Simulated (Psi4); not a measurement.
Input for Psi4:
```
memory 2 GB

molecule {
0 1
N    -0.00000000   -0.00000000   -0.99436149
P     0.00000000    0.00000000    0.46403536
}

set {
  basis def2-tzvp
}

energy('mp2')
print_variables()
```

What total energy does Psi4 with MP2/def2-TZVP give?

-395.6394 Eh

Predict the MP2 correlation energy from MP2/def2-TZVP.

-0.4621 Eh

What is the computed number of basis functions (MP2/def2-TZVP)?

68

What nuclear repulsion energy does MP2/def2-TZVP give?

38.0991 Eh
